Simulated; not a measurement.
Initial-state core-level shifts of neutral hassium when its valence configuration changes from [Rn] 5f14 6d6 7s2. Calculated with a radial shooting solver on a logarithmic mesh with Libxc functionals: Dirac Kohn-Sham, PBE, spin-unpolarised, spherical densities, point nucleus; open shells are shared between the two j in proportion to 2j + 1. Shifts are changes of the shell-averaged eigenvalues in eV (positive: less bound).

valence                    1s       2s       3s       3d
5f13.5 6d6.5 7s2       -3.564   -3.793   -4.133   -4.127
5f13 6d6 7s2 7p1      -10.932  -11.474  -12.154  -12.147
5f14 6d6 7s1 7p1       -2.117   -2.065   -2.067   -2.064
5f14 6d6 7s1.5 7p0.5   -1.101   -1.075   -1.076   -1.075
5f14 6d7 7s1           +1.210   +1.321   +1.311   +1.318
5f14 6d4 7s2 7p2       -7.112   -7.282   -7.249   -7.261
5f13 6d7 7s2           -7.171   -7.634   -8.328   -8.316
5f14 6d5 7s2 7p1       -3.557   -3.631   -3.619   -3.624
5f12 6d8 7s2          -14.509  -15.463  -16.902  -16.875

Time and hardware: 10 timed runs behind this needed 0.15 to 0.18 s of wall time each (median 0.16 s), on one thread (processor not recorded).
